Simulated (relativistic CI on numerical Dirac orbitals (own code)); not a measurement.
These numbers are calculated, not measured: Dirac-Coulomb-Breit CI, orbitals from a KLI potential per configuration, model QED (radiative potential, 1s self-energy scaled to tabulated hydrogen-like ionisation energies up to Z = 110 and extrapolated), unscaled Slater integrals (own radial code, finite nucleus).

The strongest absorption lines from the ground level of an ion, among the configurations computed and to levels below about 18500 eV (vacuum wavelength in nm, gf): 0.08949 (0.031), 0.09345 (0.072), 0.11789 (0.059), 0.13280 (0.28), 0.16926 (6.8e-05), 0.31961 (0.00016), 0.38343 (1.2), 4.1757 (0.036).

Task: Which ion is it?
A. Lr XCII
B. Rg C
C. Rg CII
D. Rg XCVIII

Result: B. Rg C has 12 electrons and the ground level 3s2 1S_0; the strongest line goes to 3s 3p 1P°_1. The pattern of lines fixes the number of electrons, and along that sequence the line energies rise steadily with the charge (about as its square where n changes within one kind of shell, about linearly where n is kept but much faster in heavy ions where fine structure, which grows about as Z⁴, sets the gap, and irregularly where shells cross), which fixes Z. Configurations outside the model, such as inner-shell arrays, can give stronger lines. At this charge energies of transitions that change n are usually good to better than 1 %, and those within a shell (Δn = 0) to a few per cent.

LS names give the leading component of a level, which can be under half, so a name can repeat, a term be missing and a line seem to break the LS rules.

Timing: the run behind this took 0.89 s on one thread (processor not recorded).
